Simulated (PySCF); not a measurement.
CH₃BeFO (SMILES C[O][Be][F]), singlet, geometry from GFN2-xTB (such geometries of metal compounds can be far from the true shape).

The PySCF input:
```python
from pyscf import gto, scf, dft, tdscf

mol = gto.M(
    atom='''
Be   -0.50170052    0.21775493    0.59373805
F    -1.37139021    0.54353564    1.62744781
O     0.34935493   -0.12746198   -0.41553657
C     1.20617691   -0.49362905   -1.43003884
H     1.57146220    0.39576392   -1.95304373
H     2.06092456   -1.03979844   -1.01878504
H     0.68502638   -1.13733582   -2.14562809
''',
    basis='6-31g',
    verbose=4,
)

mf = dft.RKS(mol)
mf.xc = 'pbe'
mf.kernel()
td = mf.TDA()
td.nstates = 5
td.kernel()
td.analyze()
```

Q: What does this run give for the dipole moment, number of basis functions, lowest excitation energy found, total energy, HOMO energy?

A: 
The dipole moment comes out as 2.62 D. The number of basis functions is 42, the lowest excitation energy found is 6.85 eV and the total energy is -229.5333 Eh. The HOMO energy is -6.70 eV.
